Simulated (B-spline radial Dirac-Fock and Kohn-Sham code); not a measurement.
Ionisation energies of radon ions, computed and tabulated

The computed values come from a radial B-spline solver: multi-electron Dirac-Fock with separately optimised hole states, Breit and Lamb-shift corrections added in first order. Each value is the difference of the configuration-average energies of two neighbouring ions in their tabulated ground configurations. Correlation and solid-state effects are left out. NIST's values refer to the lowest levels; many for high charge states are themselves semi-empirical or theoretical. Where a p, d or f shell is open in either ion the computed value averages over both j values and all terms, while the table refers to the lowest levels; that difference holds spin-orbit splitting (largest in heavy or highly charged ions), term energies where several electrons share open shells, and correlation, and it can reach 10 % or more.

| ion | configuration | computed (eV) | NIST (eV) | kind | NIST − computed (eV) |
| --- | --- | --- | --- | --- | --- |
| Rn⁵⁶⁺ | [Ar] 3d10 4s2 | 3699.2 | 3699 ± 5 | theoretical | -0.24 |
| Rn⁵⁷⁺ | [Ar] 3d10 4s1 | 3776.0 | 3777 ± 3 | semi-empirical | +1.00 |
| Rn⁵⁸⁺ | [Ar] 3d10 | 6224.0 | 6169 ± 6 | theoretical | -55.03 |
| Rn⁵⁹⁺ | [Ar] 3d9 | 6381.9 | 6318 ± 7 | theoretical | -63.91 |
| Rn⁶⁰⁺ | [Ar] 3d8 | 6541.4 | 6476 ± 10 | theoretical | -65.37 |
| Rn⁶¹⁺ | [Ar] 3d7 | 6702.4 | 6646 ± 12 | theoretical | -56.42 |
| Rn⁶²⁺ | [Ar] 3d6 | 6865.1 | 6807 ± 15 | theoretical | -58.06 |
| Rn⁶³⁺ | [Ar] 3d5 | 7029.3 | 6964 ± 19 | theoretical | -65.27 |
| Rn⁶⁴⁺ | [Ar] 3d4 | 7195.1 | 7283 ± 24 | theoretical | +87.92 |
| Rn⁶⁵⁺ | [Ar] 3d3 | 7362.5 | 7450 ± 30 | theoretical | +87.54 |
| Rn⁶⁶⁺ | [Ar] 3d2 | 7531.4 | 7630 ± 40 | theoretical | +98.57 |
| Rn⁶⁷⁺ | [Ar] 3d1 | 7702.0 | 7800 ± 40 | theoretical | +98.02 |
| Rn⁶⁸⁺ | [Ne] 3s2 3p6 | 8504.2 | 8260 ± 50 | theoretical | -244.23 |
| Rn⁶⁹⁺ | [Ne] 3s2 3p5 | 8656.8 | 8410 ± 50 | theoretical | -246.79 |
| Rn⁷⁰⁺ | [Ne] 3s2 3p4 | 8810.4 | 8570 ± 60 | theoretical | -240.36 |
| Rn⁷¹⁺ | [Ne] 3s2 3p3 | 8964.9 | 8710 ± 60 | theoretical | -254.91 |
| Rn⁷²⁺ | [Ne] 3s2 3p2 | 9120.5 | 9610 ± 70 | theoretical | +489.54 |
| Rn⁷³⁺ | [Ne] 3s2 3p1 | 9277.0 | 9780 ± 90 | theoretical | +503.00 |
| Rn⁷⁴⁺ | [Ne] 3s2 | 10122.9 | 10120 ± 90 | theoretical | -2.93 |
| Rn⁷⁵⁺ | [Ne] 3s1 | 10286.1 | 10290 ± 100 | theoretical | +3.95 |

Task: Where in this range is the largest relative jump, and why?

Result: From Rn⁵⁷⁺ (3776.0 eV) to Rn⁵⁸⁺ (6224.0 eV), a factor of 1.65. The configuration goes from [Ar] 3d10 4s1 to [Ar] 3d10, so the next electron comes out of a deeper subshell.
